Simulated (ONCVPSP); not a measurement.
Scattering properties, ONCV potential for Au (Z = 79)

| Item | Value |
| --- | --- |
| Element | Au (Z = 79) |
| Generator | ONCVPSP 4.0.1 |
| Type | optimised norm-conserving Vanderbilt (ONCV) |
| Functional | LDA (Perdew-Wang 92) |
| Relativity | scalar-relativistic |
| Frozen core | [Kr] 4d10 4f14 |
| Valence charge | 19 |
| Reference configuration | 5s2 5p6 5d10 6s0.75 6p0.25 |
| Partial waves | 5s+6s: rc 1.45 bohr, ncon 4, nbas 8, qcut 7.5 1/bohr, 2 projectors; 5p+6p: rc 1.75 bohr, ncon 4, nbas 7, qcut 7.4 1/bohr, 2 projectors; 5d: rc 2.05 bohr, ncon 5, nbas 10, qcut 8.5 1/bohr, 1 projector |
| Local potential | polynomial inside 1.20 bohr (lpopt 5, dvloc0 0 Ha) |
| Core correction | polynomial model core, fcfact 0.3 |

The phase is arctan(r·R′/R) of the radial function R(r), unwrapped; energies in Ha, scanned from -6 to 5 Ha. A pole is an energy at which the radial function vanishes at the test radius. The pseudo phase is shifted by a multiple of π to meet the all-electron one at the reference energy, and phase errors are pseudo minus all-electron; the curves can meet again beyond the range given. Levels narrower than the energy grid can be missing from the lists of poles.

Question: For each channel, where are the poles, and over which energies does the pseudopotential scatter like the atom?

Answer:

```
channel  radius (bohr)  reference energy (Ha)  poles, all-electron  poles, pseudo  unbroken range about the reference energy with phases within 0.05 rad  phase error 1 Ha above the reference energy (rad)
      s           1.47                  -0.24                -3.39          -3.39                                                        the whole range                                             -0.000
      p           1.78                  -0.05                -1.87          -1.87                                                        the whole range                                             -0.001
      d           2.09                  -0.28                 0.21           0.21                                                              below 1.7                                             -0.003
```

Phases in the s channel:

```
E (Ha)  all-electron  pseudo
 -5.96         1.103   1.103
 -5.40         0.899   0.898
 -4.84         0.145   0.144
 -4.28        -1.120  -1.120
 -3.72        -1.480  -1.480
 -3.16        -1.616  -1.616
 -2.60        -1.697  -1.697
 -2.04        -1.760  -1.760
 -1.48        -1.821  -1.821
 -0.92        -1.890  -1.890
 -0.36        -1.978  -1.978
  0.20        -2.106  -2.106
  0.76        -2.314  -2.315
  1.32        -2.688  -2.690
  1.88        -3.272  -3.278
  2.44        -3.810  -3.818
  3.00        -4.127  -4.135
  3.56        -4.303  -4.312
  4.12        -4.412  -4.421
  4.68        -4.484  -4.495
```

The ONCVPSP run behind this took 3.2 s on one thread (processor not recorded).
